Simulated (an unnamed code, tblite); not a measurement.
Cost and result up the ladder for MoMe6 (C6H18Mo) (25 atoms). Total charge 0; singlet. Geometry: r2SCAN-D4/def2-SVP.

```xyz
25

Mo   -0.0629   -0.1847   -0.1143
C     1.6859    0.4000    1.0586
H     1.6471    1.3728    1.5638
H     2.5097    0.4095    0.3222
H     1.8925   -0.3890    1.8010
C     1.1560   -1.9128   -0.1095
H     2.2094   -1.8008   -0.4034
H     0.6394   -2.5437   -0.8605
H     1.1045   -2.4252    0.8660
C     0.2728    1.9167   -0.6099
H     0.6491    2.5661    0.1900
H    -0.7234    2.2756   -0.9261
H     0.9531    1.9723   -1.4761
C    -0.3419   -0.0971   -2.2086
H     0.6328   -0.0342   -2.7218
H    -1.0135    0.6731   -2.6138
H    -0.7767   -1.0964   -2.4120
C    -0.8645    0.9334    1.5839
H    -1.9266    1.1589    1.3907
H    -0.3429    1.8560    1.8668
H    -0.8077    0.2162    2.4226
C    -1.8831   -1.1626    0.3350
H    -2.0715   -1.4575    1.3771
H    -1.7998   -2.0761   -0.2876
H    -2.7378   -0.5706   -0.0340
```

The unnamed code on 4 threads of Arm Neoverse V2 on a shared host; xTB runs through tblite. Times are rough, summed over both states, and most runs start from the orbitals of an earlier one. No level here is sound enough to serve as a yardstick. The other state is a triplet.

In the def2 sets Mo takes a core potential; there is no spin–orbit coupling. The xTB rows come from tblite.

xTB has no spin-polarisation term.

| level | functions | wall time | vertical triplet (eV) |
| --- | --- | --- | --- |
| GFN2-xTB | 51 | – | 2.50 |
| GFN1-xTB | 69 | – | 2.40 |
| PBE-D4/def2-TZVP (with forces) | 334 | 18 s | 2.49 |
| r2SCAN-D4/def2-TZVP | 334 | 36 s | 2.52 |
